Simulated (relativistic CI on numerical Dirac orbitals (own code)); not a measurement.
Radial Dirac CI calculation of Sn.

Command:

```sh
python run_levels.py task.json out
```

Input:

```
atom Sn  Z=50  charge=0  electrons=50
nucleus A=120  rms_radius_fm=4.6519
hamiltonian dirac-coulomb  breit=off  qed=on  c_scale=2
orbitals kli  potential=per-configuration
slater_scale 1
correlation none
mixing on
grid step=0.0125 r_max=259.4
scf mixing=0.4 start=green max_iterations=150 tolerance=2e-08 node_fill=0.05
configurations
  [Kr] 4d10 5s2 5p2
  [Kr] 4d10 5s2 5p 5d
  [Kr] 4d10 5s 5p3
  [Kr] 4d10 5s2 5p 6s
  [Kr] 4d10 5s2 5p 6p
end
```

Output:

```
SCF 1: [Kr] 4d10 5s2 5p2
 iter      energy (Ha)   residual   last orbital (Ha)
    1     -6057.672231   6.99e-01     -0.23528
    2     -6059.052886   2.92e-01     -0.21312
    3     -6059.242891   1.22e-01     -0.22686
    4     -6059.273730   1.36e-02     -0.24062
    5     -6059.273816   1.58e-03     -0.24128
    6     -6059.274031   1.18e-03     -0.24246
    7     -6059.273938   4.14e-05     -0.24235
    8     -6059.273948   6.76e-06     -0.24235
    9     -6059.273948   3.42e-06     -0.24235
   10     -6059.273948   4.59e-08     -0.24235
   11     -6059.273948   6.81e-09     -0.24235
SCF 2: [Kr] 4d10 5s2 5p 5d
 iter      energy (Ha)   residual   last orbital (Ha)
    1     -6057.557326   6.85e-01     -0.05842
    2     -6058.873491   2.92e-01     -0.05818
    3     -6059.069943   1.15e-01     -0.05899
    4     -6059.096287   1.97e-02     -0.05896
    5     -6059.096419   2.29e-03     -0.05840
    6     -6059.096511   4.60e-04     -0.05838
    7     -6059.096470   2.11e-04     -0.05835
    8     -6059.096493   2.25e-05     -0.05834
    9     -6059.096496   1.83e-05     -0.05833
   10     -6059.096497   5.96e-07     -0.05833
   11     -6059.096497   1.63e-08     -0.05833
SCF 3: [Kr] 4d10 5s 5p3
 iter      energy (Ha)   residual   last orbital (Ha)
    1     -6057.491879   6.92e-01     -0.23528
    2     -6058.824706   2.92e-01     -0.21761
    3     -6059.017342   1.22e-01     -0.23403
    4     -6059.047082   1.64e-02     -0.24662
    5     -6059.047304   1.64e-03     -0.24621
    6     -6059.047368   2.69e-04     -0.24687
      ... 16 steps not shown
SCF 5: [Kr] 4d10 5s2 5p 6p
 iter      energy (Ha)   residual   last orbital (Ha)
    1     -6057.562600   6.87e-01     -0.07061
    2     -6058.882244   2.92e-01     -0.06778
    3     -6059.078383   1.17e-01     -0.06759
    4     -6059.106697   1.53e-02     -0.06772
    5     -6059.106620   1.52e-03     -0.06776
    6     -6059.106756   2.86e-04     -0.06781
    7     -6059.106743   9.93e-05     -0.06784
    8     -6059.106759   1.93e-05     -0.06785
    9     -6059.106758   2.05e-06     -0.06785
   10     -6059.106757   1.55e-07     -0.06785
   11     -6059.106757   2.09e-08     -0.06785
   12     -6059.106757   4.58e-09     -0.06785
orbital energies (Ha): 4s -4.7482  4p1/2 -3.3870  4p3/2 -3.3234  4d3/2 -1.1041  4d5/2 -1.0947  5s -0.4656  5p1/2 -0.2459  5p3/2 -0.2424
configuration averages (Ha): Dirac-Coulomb, Breit, QED
  5s2 5p2                      -6059.273948    0.000000    2.163200
  5s2 5p 5d                    -6059.096497    0.000000    2.163258
  5s 5p3                       -6059.047360    0.000000    2.162840
  5s2 5p 6s                    -6059.137324    0.000000    2.163293
  5s2 5p 6p                    -6059.106757    0.000000    2.163260
levels: no., configuration, term, J, E (cm-1), weight
   1 5s2 5p2                3P   0                0.0  1.00
   2 5s2 5p2                3P   1              292.3  1.00
   3 5s2 5p2                3P   2              810.6  1.00
   4 5s2 5p2                1D   2             8128.3  1.00
   5 5s2 5p2                1S   0            19092.3  0.99
   6 5s 5p3                 5S*  2            20848.5  1.00
   7 5s2 5p 6s              3P*  0            33143.1  0.99
   8 5s2 5p 6s              3P*  1            33343.9  0.93
   9 5s2 5p 6s              3P*  2            34097.1  0.99
  10 5s2 5p 6s              1P*  1            35144.7  0.87
  11 5s2 5p 5d              3D*  1            38443.5  0.64
  12 5s2 5p 5d              3D*  2            38510.2  0.63
  13 5s2 5p 5d              3D*  3            38684.8  0.63
  14 5s2 5p 6p              1P   1            39507.6  0.70
lowest total energy -6057.130641 Ha
end: converged
```

Against the reference input this run has: Breit term off, speed of light × 2. The reference run ends at -6168.765606 Ha with Breit and QED terms. With a changed speed of light or nuclear radius the levels are not those of the real ion, and the QED model is not rescaled.

With so few configurations and no correlation, terms lie too far apart (by 10 to 50 % or more near neutrality), their order can be wrong, and levels of other configurations are missing.
